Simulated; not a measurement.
All-electron atom: the lawrencium ion Lr19+ in [Hg] 5f4 (the NIST ground configuration).

Method: scalar-relativistic Kohn-Sham, PBE, spin-unpolarised, spherical densities, point nucleus; computed with a radial shooting solver on a logarithmic mesh with Libxc functionals.

Energy parts (hartree):
total: -37430.6712
kinetic: 46936.2203
electron-nucleus: -96120.8233
Hartree: 12318.9884
exchange-correlation: -565.0566

Orbitals (lengths in bohr, moments of r in powers of bohr):
\begin{tabular}{lrrr}
orbital & occ. & eigenvalue (hartree) & <r> \\ \hline
1s & 2 & -5688.052 & 0.01138 \\
2s & 2 & -1125.618 & 0.04776 \\
2p & 6 & -891.4032 & 0.04634 \\
3s & 2 & -305.7013 & 0.1238 \\
3p & 6 & -242.3928 & 0.1311 \\
3d & 10 & -197.6317 & 0.1201 \\
4s & 2 & -94.11562 & 0.2650 \\
4p & 6 & -73.54157 & 0.2912 \\
4d & 10 & -56.46125 & 0.3004 \\
4f & 14 & -39.57741 & 0.2882 \\
5s & 2 & -33.49340 & 0.5275 \\
5p & 6 & -26.65640 & 0.5949 \\
5d & 10 & -20.44751 & 0.6622 \\
6s & 2 & -15.52465 & 0.9845 \\
5f & 4 & -14.43064 & 0.7571 \\
\end{tabular}

The highest occupied level is 5f at -392.68 eV. Summed over all electrons, <r^2> = 16.15 bohr^2, which gives a Langevin (diamagnetic) susceptibility term of -12.8 x 10^-6 cm^3/mol. The density falls to 0.001 e/bohr^3 at r = 1.94 bohr. For comparison, the ionisation energy in NIST's Atomic Spectra Database is 431 eV (theoretical). In exact Kohn-Sham theory the highest level is minus the ionisation energy, but local and semilocal functionals leave it too shallow, through self-interaction and a potential that decays too fast; potentials with the right tail come closer.

Beside tabulated values, note that spin-unpolarised runs miss the spin-polarisation part of the exchange energy of open shells, and scalar-relativistic runs lack spin-orbit coupling.

Time and hardware: the calculation behind this needed 0.18 s on one thread (processor not recorded).
